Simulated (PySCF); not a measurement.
C₃H₇O (SMILES C[C-](C)O), charge -1, singlet, at a GFN2-xTB geometry; HF/6-31G* in PySCF.

This input is right and runs as meant.

The PySCF input:
```python
from pyscf import gto, scf

mol = gto.M(
    atom='''
O     0.072437    1.403210   -0.197336
C    -0.003743    0.039027    0.514568
H     0.678774    1.903421    0.355744
C    -1.295482   -0.576668   -0.043471
C     1.168255   -0.779392   -0.074952
H    -1.321613   -0.690325   -1.147815
H     1.156039   -0.896331   -1.179742
H    -2.156850    0.037738    0.236541
H     2.129441   -0.318226    0.186784
H    -1.440571   -1.573077    0.391220
H     1.161096   -1.786682    0.359086
''',
    basis='6-31g*',
    charge=-1,
    spin=0,
    verbose=4,
)

mf = scf.RHF(mol)
mf.kernel()
```

It converges to -192.40026 Eh.

Edit:
```diff
     charge=-1,
-    spin=0,
+    spin=2,
 )
-mf = scf.RHF(mol)
+mf = scf.UHF(mol)
 mf.kernel()
```

Q: What does the program do after this edit?

A: The spin was typed as 2, another state of the same parity. The run ends without an error, but with the wrong result: -192.24638 Eh against -192.40026 Eh for the correct input (96.6 kcal/mol). Signs: electrons (alpha, beta) 18, 16 in place of 17, 17; <S^2> 2.02 in place of 0.00.

Edit:
```diff
 mf = scf.RHF(mol)
+mf.max_cycle = 2
 mf.kernel()
```

Q: What happens when this is run?

A: max_cycle is too small for the SCF. The run doesn't converge: `SCF not converged.`.

Edit:
```diff
     atom='''
-O     0.072437    1.403210   -0.197336
-C    -0.003743    0.039027    0.514568
-H     0.678774    1.903421    0.355744
-C    -1.295482   -0.576668   -0.043471
-C     1.168255   -0.779392   -0.074952
-H    -1.321613   -0.690325   -1.147815
-H     1.156039   -0.896331   -1.179742
-H    -2.156850    0.037738    0.236541
-H     2.129441   -0.318226    0.186784
-H    -1.440571   -1.573077    0.391220
-H     1.161096   -1.786682    0.359086
+O     0.13688679    2.65168226   -0.37291103
+C    -0.00707307    0.07375051    0.97239201
+H     1.28269673    3.59694401    0.67225913
+C    -2.44810533   -1.08974436   -0.08214811
+C     2.20768237   -1.47283682   -0.14163841
+H    -2.49748688   -1.30452598   -2.16905578
+H     2.18459767   -1.69382084   -2.22938845
+H    -4.07585636    0.07131409    0.44699778
+H     4.02406044   -0.60136012    0.35297057
+H    -2.72228407   -2.97268531    0.73929805
+H     2.19415433   -3.37633977    0.67857435
 ''',
```

Q: What does the program do after this edit?

A: Coordinates in bohr were typed where the program reads ångström. The run ends without an error, but with the wrong result: -190.83787 Eh against -192.40026 Eh for the correct input (980.4 kcal/mol). Signs: nuclear repulsion 65.29 Eh in place of 123.37 Eh.

Edit:
```diff
     atom='''
-O     0.072437    1.403210   -0.197336
-C    -0.003743    0.039027    0.514568
-H     0.678774    1.903421    0.355744
-C    -1.295482   -0.576668   -0.043471
-C     1.168255   -0.779392   -0.074952
-H    -1.321613   -0.690325   -1.147815
-H     1.156039   -0.896331   -1.179742
-H    -2.156850    0.037738    0.236541
-H     2.129441   -0.318226    0.186784
-H    -1.440571   -1.573077    0.391220
-H     1.161096   -1.786682    0.359086
+O     0.07243737    1.40320982   -0.19733602
+C    -0.00374291    0.03902709    0.51456769
+H     0.67877388    1.90342080    0.35574421
+C    -1.29548155   -0.57666788   -0.04347091
+C     1.16825520   -0.77939168   -0.07495182
+H    -1.32161314   -0.69032542   -1.14781489
+H     1.15603930   -0.89633139   -1.17974156
+H    -2,15685030    0.03773779    0.23654104
+H     2.12944108   -0.31822607    0.18678398
+H    -1.44057069   -1.57307732    0.39121968
+H     1.16109647   -1.78668206    0.35908608
 ''',
```

Q: What does the program do after this edit?

A: A coordinate of atom 8 has a decimal comma. The run doesn't converge: `SCF not converged.`.
